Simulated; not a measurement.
A set of 12 reactions (redistribution), with CCSD(T)/CBS values in kJ/mol:

```tsv
reaction	ΔE
`C[O][GaH][SH]` + `[CH3][Al]([CH3])[F]` → `[CH3][GaH][SH]` + `C[O][Al]([CH3])[F]`	-73.0
`[NH2][Mg][Br]` + `CCC1=C[SiH2]1` → `C[CH2][Mg][NH2]` + `BrC1=C[SiH2]1`	267.2
`O[Si](O)(F)N[SiH2]Cl` + `F[SiH](F)[SiH](Cl)Cl` → `O[SiH](O)N[SiH2]Cl` + `F[Si](F)(F)[SiH](Cl)Cl`	5.8
`CB(C)[SiH2]N` + `BC[SiH2]F` → `BCB(C)C` + `N[SiH2][SiH2]F`	-16.4
`CB(S)S` + `C[CH](C)[AlH][OH]` → `CB(O)S` + `C[CH](C)[AlH][SH]`	-29.1
`[NH2][Mg][Br]` + `[F][Mo]([F])(=[S])=[S]` → `[F][Mg][Br]` + `[NH2][Mo]([F])(=[S])=[S]`	-96.7
`[CH3][Al]([CH3])[N]=C=O` + `F[SiH](F)F` → `[CH3][AlH][CH3]` + `O=C=N[Si](F)(F)F`	65.7
`B[AsH2]` + `[SiH3]C[SeH]` → `[SiH3]CB[AsH2]` + H₂Se	-70.2
`BNBN[SiH3]` + `[SiH3][SiH2]Cl` → `[SiH3]BN[SiH3]` + `BN[SiH2]Cl`	38.5
`[SiH3][SiH2][SnH3]` + `N[SiH2][SiH](O)S` → `O[SiH](S)[SiH2][SiH3]` + `N[SiH2][SnH3]`	6.2
`OB(O)OC[SiH3]` + `C#[C][GeH2][NH2]` → `[NH2][GeH2][B](O)O` + `C#COC[SiH3]`	238.9
`[SiH3][GeH3]` + `Cl[SiH]1[CH2][AlH]1` → `[SiH3][GeH2][Cl]` + `[CH2]1[AlH][SiH2]1`	27.7
```

Isolated molecules relaxed with PBE0-D4/def2-TZVP; ΔE leaves out vibrations. CCSD(T)/CBS adds triple-zeta CCSD(T) − MP2 to the extrapolated MP2 energy (def2 sets, frozen cores). This one scheme is used for every species. Functionals use def2-TZVPP. B3LYP here is the variant with VWN-RPA as its local correlation; programs differ in this. Elements past krypton have def2 core potentials. For As, Br, Ga, Ge, Mg, Mo, Se, Sn outer-core shells are correlated without core-valence functions, which leaves a few kJ/mol of doubt a bond. Scalar relativity is left out up to krypton. Each species was taken in one conformer, which may not be the lowest.

Q: Give the mean, mean absolute and largest difference (level minus CCSD(T)/CBS, kJ/mol) for: PBE-D4, r2SCAN-D4, PBE0-D4, B3LYP-D4, ωB97M-V, B2PLYP, PBE, r2SCAN, PBE0, B3LYP, SCS-MP2/def2-TZVPP, CCSD/def2-TZVPP, SCS-MP2/def2-QZVPP, HF/CBS(def2). (An estimate is asked.)

A: the program gave:
| level | mean | mean absolute | largest |
| --- | --- | --- | --- |
| PBE-D4 | -3.7 | 8.7 | -38.4 |
| r2SCAN-D4 | -0.1 | 4.8 | -15.2 |
| PBE0-D4 | -2.1 | 5.3 | -23.6 |
| B3LYP-D4 | -1.7 | 3.7 | -17.5 |
| ωB97M-V | -0.4 | 3.0 | 8.9 |
| B2PLYP | 0.2 | 2.1 | 8.4 |
| PBE | -3.2 | 8.5 | -37.5 |
| r2SCAN | 0.0 | 4.6 | -15.1 |
| PBE0 | -1.7 | 5.1 | -22.7 |
| B3LYP | -1.0 | 4.1 | -15.9 |
| SCS-MP2/def2-TZVPP | 1.1 | 2.8 | 9.0 |
| CCSD/def2-TZVPP | 0.5 | 2.2 | 6.4 |
| SCS-MP2/def2-QZVPP | 1.0 | 2.4 | 8.5 |
| HF/CBS(def2) | 3.8 | 9.7 | 41.2 |

The largest T1 diagnostic in the set is 0.025, for `[F][Mo]([F])(=[S])=[S]` (customary mark 0.02).

CCSD(T)/CBS is a level of theory with its own doubt, and the functionals carry their triple-zeta basis error, so these figures describe this set and don't rank the functionals.

Wall-clock times of runs on species here (3 to 15 atoms): PBE-D4/def2-TZVPP single point (47 runs), 0.8 to 8.5 s each on 2 to 4 threads, plus one NVIDIA H100 GPU for 4 of the runs; r2SCAN-D4/def2-TZVPP single point (47 runs), 1.3 to 11 s each on 2 to 4 threads, plus one NVIDIA H100 GPU for 4 of the runs; MP2/def2-QZVPP single point (44 runs), 3 to 40 s each on 2 to 4 threads, plus one NVIDIA H100 GPU for 4 of the runs; PBE0-D4/def2-TZVP vibrational analysis (38 runs), 4.5 s to 4.6 min each on 2 to 4 threads, plus one NVIDIA H100 GPU for one of the runs. They ran on various AMD EPYC, Arm Neoverse and Intel Xeon processors (where recorded). Some hosts and some GPUs were shared with other jobs. The program was a development build.
